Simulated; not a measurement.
Reactions of `CC(F)OCCF`.

Gas-phase electronic energies from the program, PBE0-D4/def2-TZVP geometries. CBS: MP2 limit from def2 TZ/QZ plus the TZ coupled-cluster correction, frozen cores. This one scheme is used for every species, atoms too. DFT in def2-TZVPP. No spin–orbit coupling; open shells (•) take unrestricted orbitals. Spin–orbit coupling would lower the free atoms: a little for C, F, O. Bonds to Br are less sure, by a few kJ/mol each and by 10 to 20 or more in all where they break to atoms, as the def2 sets lack core-valence functions. Scalar relativity is left out up to krypton. One conformer a species, not always the lowest.

```csv
reaction,HF/CBS(def2) (eV),ωB97X-V (eV),CCSD(T)/CBS(def2) (eV)
`CC(F)OCCF` + `CB(O)Br` → `COB(C)Br` + `FCCOCF`,0.70,0.76,0.79
`CC(F)OCCF` + silanol → `FCO[SiH3]` + `COC(C)F`,0.15,0.21,0.27
`CC(F)OCCF` + H₂ → `FCCOCF` + CH₄,-0.67,-0.47,-0.46
`CC(F)OCCF` → 4 C• + 2 F• + 8 H• + O•,44.62,61.64,61.48
`CC(F)OCCF` + H₂O → `CC(F)OCO` + fluoromethane,0.15,0.23,0.31
`CC(F)OCCF` → `CC(F)OCF` + `[CH2]` (triplet),2.73,4.35,4.24
`CC(F)OCCF` + `BC` → `CBCF` + `COC(C)F`,-0.26,-0.30,-0.30
`CC(F)OCCF` → `COCCF` + `[CH]F`,4.02,4.55,4.49
`CC(F)OCCF` + H–F → `FCCF` + `CC(O)F`,-0.09,0.03,0.13
`CC(F)OCCF` + fluoromethane → `FCCCF` + `CC(O)F`,-0.51,-0.55,-0.58
```

Largest T1 diagnostic: 0.018, for `[CH]F`.

Wall times of runs on species here (2 to 15 atoms): PBE0-D4/def2-TZVPP single point (22 runs), 0.05 to 10 s each on 2 to 4 threads, plus one NVIDIA H100 GPU for 2 of the runs; PBE0-D4/def2-TZVP vibrational analysis (20 runs), 0.15 s to 5.1 min each on 2 to 4 threads. They ran on various AMD EPYC, Arm Neoverse and Intel Xeon processors (where recorded). Some hosts and some GPUs were shared, and the program was a development build.
